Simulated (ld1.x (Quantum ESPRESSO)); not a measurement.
**Ho (Z = 67) RRKJ: all-electron and pseudo phase curves**

* Element: Ho (Z = 67)
* Generator: ld1.x (Quantum ESPRESSO) 7.5
* Type: norm-conserving RRKJ (Kleinman–Bylander form)
* Functional: PBE
* Relativity: scalar-relativistic
* Frozen core: [Kr] 4d10 4f10
* Valence charge: 11
* Reference configuration: 5s2 5p6 5d1 6s2 6p0
* Partial waves: 5s (bound): rc 2.20 bohr; 5p (bound): rc 2.10 bohr; 5d (bound): rc 1.90 bohr
* Local potential: all-electron potential smoothed inside 1.60 bohr (lloc = -2)
* Core correction: none
* rho0: 0.005

Occupied shells without a wave of their own: 6s. They enter only through the test configuration that unscreens the potential.

The phase is arctan(r·u′/u) with u = r·R(r), unwrapped; energies in Ry, scanned from -6 to 5 Ry. A pole is an energy at which the radial function vanishes at the test radius. The pseudo phase is shifted by a multiple of π to meet the all-electron one at the reference energy, and phase errors are pseudo minus all-electron; the curves can meet again beyond the range given. Levels narrower than the energy grid can be missing from the lists of poles.

For each channel, where are the poles, and over which energies does the pseudopotential scatter like the atom?

```
channel  radius (bohr)  reference energy (Ry)  poles, all-electron  poles, pseudo  unbroken range about the reference energy with phases within 0.05 rad  phase error 1 Ry above the reference energy (rad)
      s           2.40                  -4.00                -3.82          -3.82                                                             below -0.1                                             +0.001
      p           2.40                  -2.14                -1.69          -1.70                                                              below 1.4                                             -0.001
      d           2.40                  -0.16                 1.35           1.34                                                              below 4.3                                             -0.001
```

Phases in the s channel:

| E (Ry) | all-electron | pseudo |
| --- | --- | --- |
| -6.00 | 1.359 | 1.359 |
| -5.48 | 1.334 | 1.335 |
| -4.96 | 1.289 | 1.289 |
| -4.44 | 1.116 | 1.118 |
| -3.92 | -1.476 | -1.476 |
| -3.40 | -1.705 | -1.704 |
| -2.88 | -1.766 | -1.765 |
| -2.36 | -1.810 | -1.808 |
| -1.84 | -1.857 | -1.853 |
| -1.32 | -1.916 | -1.908 |
| -0.80 | -2.003 | -1.987 |
| -0.28 | -2.152 | -2.116 |
| 0.24 | -2.456 | -2.361 |
| 0.76 | -3.123 | -2.887 |
| 1.28 | -3.887 | -3.663 |
| 1.80 | -4.264 | -4.142 |
| 2.32 | -4.439 | -4.364 |
| 2.84 | -4.537 | -4.483 |
| 3.36 | -4.599 | -4.556 |
| 3.88 | -4.644 | -4.606 |
| 4.40 | -4.678 | -4.643 |
| 4.92 | -4.707 | -4.673 |

The calculation behind this took 7.2 s (wall time) on one thread (processor not recorded).
